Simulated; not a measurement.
Reactions of `CC(F)CCl`.

Calculated with an electronic-structure code (gas phase, PBE0-D4/def2-TZVP geometries, no zero-point term in ΔE). CCSD(T)/CBS is the MP2 limit (def2-TZVPP, def2-QZVPP) plus CCSD(T) − MP2 in def2-TZVPP, frozen cores. This one scheme is used for every species. DFT in def2-TZVPP. Triplets are unrestricted, without spin–orbit coupling. Elements past krypton have def2 core potentials. For Br, Sn outer-core shells are correlated without core-valence functions, which leaves a few kJ/mol of doubt a bond. Scalar relativity is left out up to krypton. Each species was taken in one conformer, which may not be the lowest.

| reaction | CCSD(T)/CBS(def2) (eV) |
| --- | --- |
| `CC(F)CCl` + `[SiH3]C1CC1` → `C[SiH2]C1CC1` + `FCCCl` | -0.24 |
| `CC(F)CCl` + CH₃OH → `COC(F)CCl` + CH₄ | -0.03 |
| `CC(F)CCl` → `CC(F)Cl` + `[CH2]` (triplet) | 4.54 |
| `CC(F)CCl` + H₂ → `CCF` + `CCl` | -0.40 |
| `CC(F)CCl` → `FCCCCl` | ? |
| `CC(F)CCl` + HBr → `ClCBr` + `CCF` | ? |
| `CC(F)CCl` + HCl → `CC(Cl)CCl` + H–F | -0.23 |
| `CC(F)CCl` + `C[O][Sn]([OH])([O]C)[O]C` → `C[O][Sn]([O]C)([O]C)[O]C` + `FCCCl` | ? |
| `CC(F)CCl` → `CC(Cl)CF` | 0.05 |
| `CC(F)CCl` + H₂ → `FCCCl` + CH₄ | -0.49 |

**Question.** Fill in the missing values. (Estimate.)

**Answer.** The program gave: `CC(F)CCl` → `FCCCCl`: +0.12 eV; `CC(F)CCl` + HBr → `ClCBr` + `CCF`: +0.49 eV; `CC(F)CCl` + `C[O][Sn]([OH])([O]C)[O]C` → `C[O][Sn]([O]C)([O]C)[O]C` + `FCCCl`: +0.85 eV.

Largest T1 diagnostic: 0.014, for `C[O][Sn]([OH])([O]C)[O]C`.

Wall-clock times of runs on species here (2 to 21 atoms): PBE0-D4/def2-TZVPP single point (21 runs), 0.05 to 4.6 s each on 2 to 4 threads, plus one NVIDIA H100 GPU for 2 of the runs; MP2/def2-QZVPP single point (12 runs), 4.7 to 35 s each on 2 to 4 threads, plus one NVIDIA H100 GPU for 2 of the runs. They ran on various AMD EPYC, Arm Neoverse and Intel Xeon processors (where recorded). Some hosts and some GPUs were shared, and the program was a development build.
